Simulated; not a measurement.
`[CH3][AlH][B](C)F` and `CB(F)[SiH3]` differ in one atom or group.

PBE0-D4/def2-TZVP geometries, multiplicity 1. Each molecule was computed in one conformer, which needn't be the lowest.

| property | `[CH3][AlH][B](C)F` |
| --- | --- |
| LUMO energy (PBE/def2-TZVPP) / eV | -2.06 |
| HOMO–LUMO gap (ωB97M-V/def2-TZVPP) / eV | 9.26 |
| LUMO energy (PBE0/def2-TZVPP) / eV | -1.29 |
| size of the dipole moment (PBE/def2-TZVPP) / D | 1.25 |
| LUMO energy (ωB97M-V/def2-TZVPP) / eV | 0.27 |
| HOMO energy (PBE/def2-TZVPP) / eV | -5.63 |

(1) Give the same properties after the change, and the shifts. (An estimate is asked.)

Results:

(1) The program gave:
| property | `CB(F)[SiH3]` | shift |
| --- | --- | --- |
| LUMO energy (PBE/def2-TZVPP) / eV | -2.19 | -0.13 |
| HOMO–LUMO gap (ωB97M-V/def2-TZVPP) / eV | 10.91 | 1.65 |
| LUMO energy (PBE0/def2-TZVPP) / eV | -1.22 | 0.07 |
| size of the dipole moment (PBE/def2-TZVPP) / D | 1.31 | 0.06 |
| LUMO energy (ωB97M-V/def2-TZVPP) / eV | 0.79 | 0.52 |
| HOMO energy (PBE/def2-TZVPP) / eV | -6.65 | -1.02 |

With PBE0 the HOMO falls by 1.10 eV and the LUMO rises by 0.07 eV, so the gap widens by about 1.17 eV. PBE moves the HOMO by -1.02 eV and ωB97M-V by -1.13 eV. Dipoles are sizes alone; their direction can turn.

Positive LUMOs are unbound, so they and the gaps depend on the basis.

Wall times of runs on species here (10 to 12 atoms): PBE0-D4/def2-TZVPP single point (2 runs), 2.6 to 3.4 s each on 2 to 4 threads; B97M-V/def2-TZVPP single point, 12 s on 2 threads; PBE0-D4/def2-TZVP relaxation (2 runs), 29 s to 3.7 min each on 2 to 4 threads; PBE0-D4/def2-TZVP vibrational analysis, 2.4 min on 2 threads. The processor was Arm Neoverse V2 (where recorded). Some hosts were shared with other jobs. The program was a development build.
